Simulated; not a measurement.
Reactions of C₂H₇AlSn (`C=[C]([AlH2])[SnH3]`).

Calculated with an electronic-structure code (gas phase, PBE0-D4/def2-TZVP geometries, no zero-point term in ΔE). CBS: MP2 limit from def2 TZ/QZ plus the TZ coupled-cluster correction, frozen cores. This one scheme is used for every species. Double bonds are as drawn, so ΔE can hold a change between cis and trans. def2 core potentials past Kr. For Sn outer-core shells are correlated without core-valence functions, which leaves a few kJ/mol of doubt a bond. Each species was taken in one conformer, which may not be the lowest.

Task: Order these by ΔE at CCSD(T)/CBS, lowest first. (Estimate.)
A. `C=[C]([AlH2])[SnH3]` + `[SH][SnH3]` → `[AlH2][S][SnH3]` + `C=[CH][SnH3]`
B. `C=[C]([AlH2])[SnH3]` + `CF` → `F[CH2][SnH3]` + `C=[CH][AlH2]`
C. `C=[C]([AlH2])[SnH3]` + `C/C=C/S` → `C/C=C\[S][AlH2]` + `C=[CH][SnH3]`
D. `C=[C]([AlH2])[SnH3]` + `N[SiH2]F` → `F[SiH2][NH][AlH2]` + `C=[CH][SnH3]`
E. `C=[C]([AlH2])[SnH3]` + `CC1=NC1` → `CC1=N[CH]1[SnH3]` + `C=[CH][AlH2]`
F. `C=[C]([AlH2])[SnH3]` + `CCS` → `CC[S][SnH3]` + `C=[CH][AlH2]`
G. `C=[C]([AlH2])[SnH3]` + `CC1=CC1` → `[SnH3][CH2]C1=CC1` + `C=[CH][AlH2]`
H. `C=[C]([AlH2])[SnH3]` + NH₃ → `C=[C](N)[AlH2]` + `[SnH4]`

Result: A (-1.21 eV), C (-1.05 eV), D (-0.94 eV), F (-0.71 eV), G (+0.02 eV), E (+0.15 eV), B (+0.30 eV), H (+0.44 eV).

Largest T1 diagnostic: 0.013, for `[SnH4]`.

Wall times of runs on species here (4 to 13 atoms): PBE0-D4/def2-TZVP relaxation (20 runs), 2.4 to 62 s each on 2 to 4 threads, plus one NVIDIA H100 GPU for one of the runs; PBE0-D4/def2-TZVP vibrational analysis (16 runs), 7.5 s to 2.6 min each on 2 to 4 threads. They ran on various AMD EPYC, Arm Neoverse and Intel Xeon processors (where recorded). Some hosts and some GPUs were shared, and the program was a development build.
